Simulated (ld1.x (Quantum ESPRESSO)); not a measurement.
# Building the PAW potential for copper (PBE, scalar-relativistic).

```
Element                 : copper
Generator               : ld1.x (Quantum ESPRESSO) 7.5
Type                    : PAW
Functional              : PBE
Relativity              : scalar-relativistic
Frozen core             : [Ar]
Valence charge          : 11
Reference configuration : 3d10 4s1 4p0
Partial waves           : 4s (bound): rcut 1.95, rcutus 2.45 bohr; 4s channel at 0.65 Ry: rcut 1.95, rcutus 2.45 bohr; 4p (bound, empty): rcut 2.75, rcutus 3.00 bohr; 4p channel at 2.05 Ry: rcut 2.75, rcutus 3.00 bohr; 3d (bound): rcut 0.75, rcutus 1.00 bohr; 3d channel at 2.25 Ry: rcut 0.75, rcutus 1.00 bohr
Local potential         : all-electron potential smoothed inside 2.50 bohr (lloc = -1)
Core correction         : Bessel-smoothed model core, default radius (core density twice the valence density)
Augmentation charge     : BESSEL, radius 0.70 bohr
```

Question: Does the generator finish with these settings?

Answer: Yes, a potential is produced and its reference levels are reproduced.

Question: Estimate the cutoffs (Ry, on a coarse ladder) from which the occupation-weighted sum of valence levels, in a spherical-Bessel basis at the reference potential, stays within 10 and 1 mRy of its value at 400 Ry.

Answer: 140 Ry and 230 Ry.

Question: What does a ghost test show?

Answer: No extra level below or beside the all-electron valence levels (s, p, d, f tested).

Question: Is the overlap operator S = 1 + Σ q|β⟩⟨β| positive definite (Bessel basis up to 400 Ry)?

Answer: Yes: its lowest eigenvalue is 0.41 (s channel).

Question: Which valence shell sets the plane-wave cutoff?

Answer: 3d: its level needs 140 Ry to come within 1 mRy, against 6 Ry for 4s.

Question: Tests: 3d10 4s0 4p0; 3d9 4s0 4p0; 3d8 4s0 4p0; 3d7 4s0 4p0; 3d9 4s2 4p0; 3d10 4s0 4p1; 3d10 4s0.5 4p0. Which has the largest error in its energy relative to the reference configuration, and how large is it?

Answer: 3d7 4s0 4p0, with -1787 meV (all-electron minus pseudo) on +128.21 eV.

Cost: the run behind this took 3 s on one thread (processor not recorded).
